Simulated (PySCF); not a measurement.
**Hg(NC)2 at several levels of theory**

Computed with PySCF 2.14.0 (density fitting, no spin-orbit coupling) at the geometry relaxed with BP86:

```xyz
5
Hg(NC)2 (singlet)
Hg    0.0000    0.0000    0.0000
N     0.0000    0.0000    1.9743
C     0.0000    0.0000    3.1679
N     0.0000    0.0000   -1.9743
C     0.0000    0.0000   -3.1679
```

```csv
level,basis,state,HOMO (eV),gap (eV),charge on Hg1 (e),dipole about the centre of mass (D),largest force component (eV/Å)
BP86,"Hg def2-SVP with ECP60, N def2-SVP, C def2-SVP",singlet,-7.39,4.51,0.66,0.00,0.01
CAM-B3LYP,the same,singlet,-10.26,9.60,0.75,0.00,2.02
wB97X,the same,singlet,-11.34,11.78,0.82,0.00,1.76
TPSSh,the same,singlet,-8.04,5.85,0.76,0.00,0.88
BP86,"Hg def2-TZVP with ECP60, N def2-TZVP, C def2-TZVP",singlet,-7.66,4.69,0.73,0.00,0.86
BP86,"Hg x2c-SVPall, N x2c-SVPall, C x2c-SVPall",singlet,-7.46,4.43,0.59,0.00,0.06
```

Charges are Mulliken's, which hang on the basis. The relaxation used the grid (50, 194), these runs (75, 302) or, all-electron (x2c bases, spin-free X2C Hamiltonian), (99, 590).

Task: What does revPBE with Hg def2-SVP with ECP60, N def2-SVP, C def2-SVP give here?

Result: state singlet, HOMO (eV) -7.21, gap (eV) 4.56, charge on Hg1 (e) 0.67, dipole about the centre of mass (D) 0.00, largest force component (eV/Å) 0.21. Time: 2.5 s on 2 threads of Arm Neoverse V1 (shared host), from an already converged density.

In the first row's basis the gap widens with exact exchange: 4.5 to 4.6 eV for BP86, revPBE (none); 5.9 eV for TPSSh (a fixed share); 9.6 to 11.8 eV for CAM-B3LYP, wB97X (rising or full at long range).
